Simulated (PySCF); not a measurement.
PySCF job for Ni(CO)2 (C₂NiO₂), SMILES [O+]#[C-]->[Ni]<-[C-]#[O+], multiplicity 1, ωB97X/def2-TZVP. Geometry: B3LYP-D3(BJ)/def2-SVP. The spin state was assumed, not searched.

```python
import numpy as np
from pyscf import gto, scf, dft, lo
from pyscf.data import radii
from pyscf.prop.polarizability import rks as pol

mol = gto.M(
    atom='''
    Ni   -0.00000000   -0.00000000   -0.48454607
    O    -0.00000000   -2.61320038    0.73933925
    C     0.00000001   -1.63133578    0.14482183
    O    -0.00000000    2.61320038    0.73933925
    C     0.00000001    1.63133578    0.14482183
    ''',
    basis='def2-TZVP',
    charge=0,
    spin=0,
    symmetry=True,
    max_memory=1600,
    verbose=4,
)
mf = dft.RKS(mol, xc='wb97x').density_fit(auxbasis='def2-universal-jkfit')
mf.grids.level = 3
mf.conv_tol = 1e-10
mf.max_cycle = 100
mf.kernel()
mf.analyze()

dm = mf.make_rdm1()
dma, dmb = (dm[0], dm[1]) if dm.ndim == 3 else (dm / 2, dm / 2)
S, Zs, sl = mol.intor('int1e_ovlp'), mol.atom_charges(), mol.aoslice_by_atom()[:, 2:]
def atom_sum(d, blocks=sl):
    return np.array([d[p0:p1].sum() for p0, p1 in blocks])
pop = {'Mulliken': (atom_sum(np.diag(dma @ S)), atom_sum(np.diag(dmb @ S)))}
for name, c in (('lowdin', lo.orth_ao(mol, 'lowdin', pre_orth_ao=None)), ('meta_lowdin', lo.orth_ao(mol, 'meta_lowdin'))):
    c = S @ c
    pop[name] = (atom_sum(np.diag(c.T @ dma @ c)), atom_sum(np.diag(c.T @ dmb @ c)))
orbo = mf.mo_coeff[:, mf.mo_occ > 0]
c = S @ lo.vec_lowdin(lo.iao.iao(mol, orbo), S)
ref = lo.iao.reference_mol(mol).aoslice_by_atom()[:, 2:]
pop['IAO'] = (atom_sum(np.diag(c.T @ dma @ c), ref), atom_sum(np.diag(c.T @ dmb @ c), ref))
for name, (a, b) in pop.items():
    print(name, 'charges', (Zs - a - b).round(4), 'spin', (a - b).round(4))
PS, RS = (dma + dmb) @ S, (dma - dmb) @ S
mayer = np.array([[(PS[a:b, c:d] * PS[c:d, a:b].T + RS[a:b, c:d] * RS[c:d, a:b].T).sum() for c, d in sl] for a, b in sl])
c = S @ lo.orth_ao(mol, 'lowdin', pre_orth_ao=None)
wa, wb = c.T @ dma @ c, c.T @ dmb @ c
wiberg = np.array([[2 * (wa[a:b, e:f]**2 + wb[a:b, e:f]**2).sum() for e, f in sl] for a, b in sl])
for i in range(mol.natm):
    for j in range(i):
        if max(mayer[i, j], wiberg[i, j]) > 0.1:
            print(f'bond order {mol.atom_symbol(j)}{j + 1}-{mol.atom_symbol(i)}{i + 1}: Mayer {mayer[i, j]:.3f}, Wiberg (Lowdin) {wiberg[i, j]:.3f}')
# multipoles about the centre of nuclear charge
Zn = np.array([gto.charge(mol.atom_pure_symbol(i)) for i in range(mol.natm)])
O = Zn @ mol.atom_coords() / Zn.sum()
R = mol.atom_coords() - O
with mol.with_common_orig(O):
    r, rr = mol.intor('int1e_r'), mol.intor('int1e_rr').reshape(3, 3, mol.nao, mol.nao)
dip = (Zs @ R - np.einsum('xij,ij->x', r, dma + dmb)) * 2.541746473
q2 = np.einsum('a,ax,ay->xy', Zs, R, R) - np.einsum('xyij,ij->xy', rr, dma + dmb)
quad = (1.5 * q2 - 0.5 * np.trace(q2) * np.eye(3)) * 1.3450342
print('dipole / D', dip.round(4), 'traceless quadrupole (Buckingham) / D A', quad.round(4))
# charges fitted to the electrostatic potential on shells of 1.4 to 2.0 van der Waals radii
rv = radii.VDW[Zn]
leb = dft.LebedevGrid.MakeAngularGrid(50)[:, :3]
pts = np.vstack([p for s in (1.4, 1.6, 1.8, 2.0) for i in range(mol.natm) for p in [mol.atom_coord(i) + s * rv[i] * leb]
                 for p in [p[(np.linalg.norm(p[:, None] - mol.atom_coords(), axis=2) >= s * rv - 1e-6).all(1)]]])
A = 1 / np.linalg.norm(pts[:, None] - mol.atom_coords(), axis=2)
V = A @ Zs - np.hstack([np.einsum('gij,ij->g', mol.intor('int1e_grids', grids=p), dma + dmb) for p in np.array_split(pts, 40)])
n = mol.natm
esp = np.linalg.solve(np.block([[A.T @ A, np.ones((n, 1))], [np.ones((1, n)), np.zeros((1, 1))]]), np.r_[A.T @ V, mol.charge])[:n]
print('ESP charges', esp.round(4))
p = pol.Polarizability(mf)
p.max_cycle_cphf = 60
try:
    alpha = p.polarizability()
except RuntimeError as err:
    print('polarisability failed:', err)
```

Log of the run:

```
PySCF version 2.14.0

[INPUT] verbose = 4
[INPUT] num. atoms = 5
[INPUT] num. electrons = 56
[INPUT] charge = 0
[INPUT] spin (= nelec alpha-beta = 2S) = 0
[INPUT] symmetry True subgroup None
[INPUT] Mole.unit = angstrom
[INPUT] Symbol           X                Y                Z      unit          X                Y                Z       unit  Magmom
[INPUT]  1 Ni     0.000000000000   0.000000000000  -0.484546070000 AA    0.000000000000   0.000000000000  -0.915659367034 Bohr   0.0
[INPUT]  2 O      0.000000000000  -2.613200380000   0.739339250000 AA    0.000000000000  -4.938233026809   1.397148695641 Bohr   0.0
[INPUT]  3 C      0.000000010000  -1.631335780000   0.144821830000 AA    0.000000018897  -3.082777841404   0.273673595558 Bohr   0.0
[INPUT]  4 O      0.000000000000   2.613200380000   0.739339250000 AA    0.000000000000   4.938233026809   1.397148695641 Bohr   0.0
[INPUT]  5 C      0.000000010000   1.631335780000   0.144821830000 AA    0.000000018897   3.082777841404   0.273673595558 Bohr   0.0

nuclear repulsion = 252.274163013328
point group symmetry = C2v
symmetry origin: [4.04941312e-09 0.00000000e+00 6.34413157e-17]
symmetry axis x: [-1.00000000e+00  8.20330479e-26  1.11604458e-09]
symmetry axis y: [-4.09756634e-26 -1.00000000e+00  2.22044605e-16]
symmetry axis z: [-1.11604458e-09 -1.11022302e-16 -1.00000000e+00]
num. orbitals of irrep A1 = 62
num. orbitals of irrep A2 = 25
num. orbitals of irrep B1 = 30
num. orbitals of irrep B2 = 52
number of shells = 59
number of NR pGTOs = 276
number of NR cGTOs = 169
basis = def2-TZVP
ecp = {}


[settings echo left out]
init E= -1734.76908999033
HOMO (A1) = 0.0731299297398849  LUMO (A1) = 0.180094734177037  gap/eV = 2.91066
cycle= 1 E= -1711.81861374467  delta_E=   23  |g|= 10.1  |ddm|= 21.1
HOMO (A1) = -0.849446144984149  LUMO (B2) = -0.78205223370238  gap/eV = 1.83388
cycle= 2 E= -1589.66943332649  delta_E=  122  |g|= 25.9  |ddm|= 31.4
HOMO (B2) = -0.506398779108317  LUMO (A1) = -0.502156976635611  gap/eV = 0.11543
cycle= 3 E= -1698.00876876117  delta_E= -108  |g|= 16.7  |ddm|=   20
HOMO (A2) = -0.559748582485486  LUMO (A1) = -0.501478006724909  gap/eV = 1.58562
cycle= 4 E= -1720.8513537769  delta_E= -22.8  |g|= 11.3  |ddm|= 5.92
HOMO (B2) = -0.517056847029871  LUMO (A1) = -0.315659983506869  gap/eV = 5.48029
cycle= 5 E= -1728.00711671783  delta_E= -7.16  |g|= 7.44  |ddm|= 4.11
HOMO (B2) = -0.382907767840162  LUMO (A1) = -0.110306460537153  gap/eV = 7.41786
cycle= 6 E= -1732.69879624232  delta_E= -4.69  |g|= 4.45  |ddm|= 3.52
HOMO (A1) = -0.340114389251588  LUMO (A1) = -0.047734955629565  gap/eV = 7.95605
cycle= 7 E= -1734.93785554357  delta_E= -2.24  |g|= 0.987  |ddm|= 1.34
HOMO (A1) = -0.350081399831678  LUMO (B1) = -0.0232004514716548  gap/eV = 8.89488
cycle= 8 E= -1735.07298278144  delta_E= -0.135  |g|= 0.328  |ddm|= 0.474
HOMO (A1) = -0.337145640164674  LUMO (A1) = 0.00460967662593958  gap/eV = 9.29964
cycle= 9 E= -1735.08450636671  delta_E= -0.0115  |g|= 0.114  |ddm|= 0.165
HOMO (A1) = -0.336187154908419  LUMO (A1) = -0.000473664750657576  gap/eV = 9.13523
cycle= 10 E= -1735.08635408371  delta_E= -0.00185  |g|= 0.0203  |ddm|= 0.0683
HOMO (A1) = -0.336273913426018  LUMO (A1) = -0.000609296049866259  gap/eV = 9.13390
cycle= 11 E= -1735.08643123862  delta_E= -7.72e-05  |g|= 0.0104  |ddm|= 0.0137
HOMO (A1) = -0.336796489424893  LUMO (A1) = -0.000528347892547743  gap/eV = 9.15032
cycle= 12 E= -1735.08644857725  delta_E= -1.73e-05  |g|= 0.0065  |ddm|= 0.00779
HOMO (A1) = -0.337298157546614  LUMO (A1) = -0.000511443313051529  gap/eV = 9.16443
cycle= 13 E= -1735.0864565216  delta_E= -7.94e-06  |g|= 0.00145  |ddm|= 0.00712
HOMO (A1) = -0.337547122041669  LUMO (A1) = -0.00046742985932724  gap/eV = 9.17241
cycle= 14 E= -1735.08645750379  delta_E= -9.82e-07  |g|= 0.000968  |ddm|= 0.00423
HOMO (A1) = -0.337474697667881  LUMO (A1) = -0.000454325448664861  gap/eV = 9.17079
cycle= 15 E= -1735.08645762316  delta_E= -1.19e-07  |g|= 0.000217  |ddm|= 0.000617
HOMO (A1) = -0.337442453130902  LUMO (A1) = -0.000441578377710528  gap/eV = 9.17026
cycle= 16 E= -1735.08645764221  delta_E= -1.9e-08  |g|= 3.78e-05  |ddm|= 0.000371
HOMO (A1) = -0.337441948582122  LUMO (A1) = -0.000440331622399981  gap/eV = 9.17028
cycle= 17 E= -1735.0864576456  delta_E= -3.39e-09  |g|= 3.07e-05  |ddm|= 0.000176
HOMO (A1) = -0.337436934289917  LUMO (A1) = -0.000438968278274388  gap/eV = 9.17018
cycle= 18 E= -1735.08645764671  delta_E= -1.11e-09  |g|= 8.29e-06  |ddm|= 0.000103
HOMO (A1) = -0.337436122386463  LUMO (A1) = -0.00043926942145589  gap/eV = 9.17015
cycle= 19 E= -1735.08645764681  delta_E= -1.04e-10  |g|= 7.02e-06  |ddm|= 2.21e-05
HOMO (A1) = -0.337436471361134  LUMO (A1) = -0.000439137342020501  gap/eV = 9.17016
cycle= 20 E= -1735.08645764686  delta_E= -5.23e-11  |g|= 1.29e-06  |ddm|= 2.2e-05
HOMO (A1) = -0.337436468849149  LUMO (A1) = -0.000439139727660631  gap/eV = 9.17016
Extra cycle  E= -1735.08645764687  delta_E= -7.73e-12  |g|= 1.38e-06  |ddm|= 3.12e-06
[...]
MO #153 (A1 #56), energy= 6.34107040757928 occ= 0
MO #154 (B1 #29), energy= 6.34728163878776 occ= 0
MO #155 (A2 #24), energy= 6.38471258778886 occ= 0
MO #156 (A1 #57), energy= 6.41880188919809 occ= 0
MO #157 (B2 #47), energy= 6.42118539495682 occ= 0
MO #158 (B2 #48), energy= 6.65732562126206 occ= 0
MO #159 (A1 #58), energy= 6.68417458931583 occ= 0
MO #160 (B1 #30), energy= 6.81141474697702 occ= 0
MO #161 (A2 #25), energy= 6.82491436094998 occ= 0
MO #162 (A1 #59), energy= 6.83038993002965 occ= 0
MO #163 (B2 #49), energy= 6.83270737557251 occ= 0
MO #164 (B2 #50), energy= 7.15336074694389 occ= 0
MO #165 (A1 #60), energy= 7.16014704395528 occ= 0
MO #166 (B2 #51), energy= 22.5978120095842 occ= 0
MO #167 (A1 #61), energy= 22.6678896977733 occ= 0
MO #168 (B2 #52), energy= 43.73245218979 occ= 0
MO #169 (A1 #62), energy= 43.7540672694991 occ= 0
 ** Mulliken pop on meta-lowdin orthogonal AOs  **
 ** Mulliken pop  **
pop of  0 Ni 1s           1.99999
pop of  0 Ni 2s           1.99978
pop of  0 Ni 3s           1.99938
pop of  0 Ni 4s           0.66817
pop of  0 Ni 5s           0.00339
pop of  0 Ni 6s           0.00077
pop of  0 Ni 2px          1.99997
pop of  0 Ni 2py          1.99997
pop of  0 Ni 2pz          1.99997
pop of  0 Ni 3px          1.99975
pop of  0 Ni 3py          1.99978
pop of  0 Ni 3pz          1.99972
pop of  0 Ni 4px          0.00127
pop of  0 Ni 4py          0.00997
pop of  0 Ni 4pz          0.00405
pop of  0 Ni 5px          0.00011
pop of  0 Ni 5py          0.00071
pop of  0 Ni 5pz          0.00025
pop of  0 Ni 3dxy         1.76776
pop of  0 Ni 3dyz         1.74632
pop of  0 Ni 3dz^2        1.85333
pop of  0 Ni 3dxz         1.92998
pop of  0 Ni 3dx2-y2      1.80814
pop of  0 Ni 4dxy         0.00356
pop of  0 Ni 4dyz         0.00727
pop of  0 Ni 4dz^2        0.00232
pop of  0 Ni 4dxz         0.00220
pop of  0 Ni 4dx2-y2      0.00088
pop of  0 Ni 5dxy         0.00141
pop of  0 Ni 5dyz         0.00308
pop of  0 Ni 5dz^2        0.00140
pop of  0 Ni 5dxz         0.00152
pop of  0 Ni 5dx2-y2      0.00070
pop of  0 Ni 6dxy         0.00043
pop of  0 Ni 6dyz         0.00105
pop of  0 Ni 6dz^2        0.00061
pop of  0 Ni 6dxz         0.00001
pop of  0 Ni 6dx2-y2      0.00155
pop of  0 Ni 4f-3         0.00002
pop of  0 Ni 4f-2         0.00000
pop of  0 Ni 4f-1         0.00000
pop of  0 Ni 4f+0         0.00001
pop of  0 Ni 4f+1         0.00000
pop of  0 Ni 4f+2         0.00001
pop of  0 Ni 4f+3         0.00001
pop of  1 O 1s            1.99995
pop of  1 O 2s            1.64018
pop of  1 O 3s            0.00992
pop of  1 O 4s            0.00105
pop of  1 O 5s            0.00004
pop of  1 O 2px           1.46794
pop of  1 O 2py           1.54370
pop of  1 O 2pz           1.50928
pop of  1 O 3px           0.00302
pop of  1 O 3py           0.00361
pop of  1 O 3pz           0.00346
pop of  1 O 4px           0.00019
pop of  1 O 4py           0.00016
pop of  1 O 4pz           0.00022
pop of  1 O 3dxy          0.00306
pop of  1 O 3dyz          0.00816
pop of  1 O 3dz^2         0.00263
pop of  1 O 3dxz          0.00116
pop of  1 O 3dx2-y2       0.00577
pop of  1 O 4dxy          0.00009
pop of  1 O 4dyz          0.00056
pop of  1 O 4dz^2         0.00010
pop of  1 O 4dxz          0.00004
pop of  1 O 4dx2-y2       0.00037
pop of  1 O 4f-3          0.00033
pop of  1 O 4f-2          0.00015
pop of  1 O 4f-1          0.00029
pop of  1 O 4f+0          0.00023
pop of  1 O 4f+1          0.00000
pop of  1 O 4f+2          0.00065
pop of  1 O 4f+3          0.00015
pop of  2 C 1s            1.99992
pop of  2 C 2s            1.39488
pop of  2 C 3s            0.02552
pop of  2 C 4s            0.00084
pop of  2 C 5s            0.00036
pop of  2 C 2px           0.65982
pop of  2 C 2py           0.95045
pop of  2 C 2pz           0.80527
pop of  2 C 3px           0.00284
pop of  2 C 3py           0.01128
pop of  2 C 3pz           0.00748
pop of  2 C 4px           0.00007
pop of  2 C 4py           0.00175
pop of  2 C 4pz           0.00052
pop of  2 C 3dxy          0.00453
pop of  2 C 3dyz          0.00417
pop of  2 C 3dz^2         0.00341
pop of  2 C 3dxz          0.00141
pop of  2 C 3dx2-y2       0.00301
pop of  2 C 4dxy          0.00047
pop of  2 C 4dyz          0.00029
pop of  2 C 4dz^2         0.00039
pop of  2 C 4dxz          0.00015
pop of  2 C 4dx2-y2       0.00028
pop of  2 C 4f-3          0.00075
pop of  2 C 4f-2          0.00037
pop of  2 C 4f-1          0.00080
pop of  2 C 4f+0          0.00044
pop of  2 C 4f+1          0.00001
pop of  2 C 4f+2          0.00122
pop of  2 C 4f+3          0.00053
pop of  3 O 1s            1.99995
pop of  3 O 2s            1.64018
pop of  3 O 3s            0.00992
pop of  3 O 4s            0.00105
pop of  3 O 5s            0.00004
pop of  3 O 2px           1.46794
pop of  3 O 2py           1.54370
pop of  3 O 2pz           1.50928
pop of  3 O 3px           0.00302
pop of  3 O 3py           0.00361
pop of  3 O 3pz           0.00346
pop of  3 O 4px           0.00019
pop of  3 O 4py           0.00016
pop of  3 O 4pz           0.00022
pop of  3 O 3dxy          0.00306
pop of  3 O 3dyz          0.00816
pop of  3 O 3dz^2         0.00263
pop of  3 O 3dxz          0.00116
pop of  3 O 3dx2-y2       0.00577
pop of  3 O 4dxy          0.00009
pop of  3 O 4dyz          0.00056
pop of  3 O 4dz^2         0.00010
pop of  3 O 4dxz          0.00004
pop of  3 O 4dx2-y2       0.00037
pop of  3 O 4f-3          0.00033
pop of  3 O 4f-2          0.00015
pop of  3 O 4f-1          0.00029
pop of  3 O 4f+0          0.00023
pop of  3 O 4f+1          0.00000
pop of  3 O 4f+2          0.00065
pop of  3 O 4f+3          0.00015
pop of  4 C 1s            1.99992
pop of  4 C 2s            1.39488
pop of  4 C 3s            0.02552
pop of  4 C 4s            0.00084
pop of  4 C 5s            0.00036
pop of  4 C 2px           0.65982
pop of  4 C 2py           0.95045
pop of  4 C 2pz           0.80527
pop of  4 C 3px           0.00284
pop of  4 C 3py           0.01128
pop of  4 C 3pz           0.00748
pop of  4 C 4px           0.00007
pop of  4 C 4py           0.00175
pop of  4 C 4pz           0.00052
pop of  4 C 3dxy          0.00453
pop of  4 C 3dyz          0.00417
pop of  4 C 3dz^2         0.00341
pop of  4 C 3dxz          0.00141
pop of  4 C 3dx2-y2       0.00301
pop of  4 C 4dxy          0.00047
pop of  4 C 4dyz          0.00029
pop of  4 C 4dz^2         0.00039
pop of  4 C 4dxz          0.00015
pop of  4 C 4dx2-y2       0.00028
pop of  4 C 4f-3          0.00075
pop of  4 C 4f-2          0.00037
pop of  4 C 4f-1          0.00080
pop of  4 C 4f+0          0.00044
pop of  4 C 4f+1          0.00001
pop of  4 C 4f+2          0.00122
pop of  4 C 4f+3          0.00053
 [note: PySCF takes these on meta-Lowdin orbitals]
 ** Mulliken atomic charges  **
charge of    0Ni =      0.17941
charge of    1O =     -0.20646
charge of    2C =      0.11675
charge of    3O =     -0.20646
charge of    4C =      0.11675
Dipole moment(X, Y, Z, Debye): -0.00000, -0.00000, -1.38251
Mulliken charges [ 0.41   -0.0919 -0.1131 -0.0919 -0.1131] spin [0. 0. 0. 0. 0.]
lowdin charges [-0.0966  0.2601 -0.2119  0.2601 -0.2119] spin [0. 0. 0. 0. 0.]
meta_lowdin charges [ 0.1794 -0.2065  0.1168 -0.2065  0.1168] spin [0. 0. 0. 0. 0.]
IAO charges [ 0.1949 -0.2273  0.1298 -0.2273  0.1298] spin [0. 0. 0. 0. 0.]
bond order Ni1-O2: Mayer 0.098, Wiberg (Lowdin) 0.244
bond order Ni1-C3: Mayer 0.922, Wiberg (Lowdin) 1.543
bond order O2-C3: Mayer 2.292, Wiberg (Lowdin) 3.117
bond order Ni1-O4: Mayer 0.098, Wiberg (Lowdin) 0.244
bond order Ni1-C5: Mayer 0.922, Wiberg (Lowdin) 1.543
bond order C3-C5: Mayer 0.027, Wiberg (Lowdin) 0.114
bond order O4-C5: Mayer 2.292, Wiberg (Lowdin) 3.117
dipole / D [-0.     -0.     -1.3825] traceless quadrupole (Buckingham) / D A [[ 2.6654  0.      0.    ]
 [ 0.     -5.4922 -0.    ]
 [ 0.     -0.      2.8268]]
ESP charges [ 0.192  -0.0883 -0.0077 -0.0883 -0.0077]
Isotropic polarizability 55.8217049627
Polarizability anisotropy 52.4745736973
```

The run converged.
